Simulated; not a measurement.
The gradient vanishes at this geometry of [LaF3]+ (point group Cs).

```xyz
4

La    -0.6889    -0.6146     0.1005
F      0.8829     0.9594    -0.2007
F     -0.9402     1.5060    -0.8410
F      0.7461    -1.8508     0.9413
```
Charge +1, spin multiplicity 2.

Q: A frequency calculation with PBE/def2-TZVP with def2 ECPs, unrestricted follows. What does it show?

A: First-order saddle, 77i cm⁻¹. Harmonic wavenumbers (cm⁻¹): 77i, 84, 290, 322, 467, 589. The lowest imaginary mode moves mainly F3, F4, F2. Stepping along it and relaxing lowers the energy by 23.08 kJ/mol: the bonds are kept (that point against this one: F–La 2.06/2.27 against 2.07/2.24/2.33 Å; sorted bond angles differing by up to 31°), and the point group is then Cs (minimum). At the final point <S²> = 0.75. Spin–orbit coupling is left out, which matters for heavy atoms. The multiplicity was held at 2; other spin states were not compared, and one may lie lower.
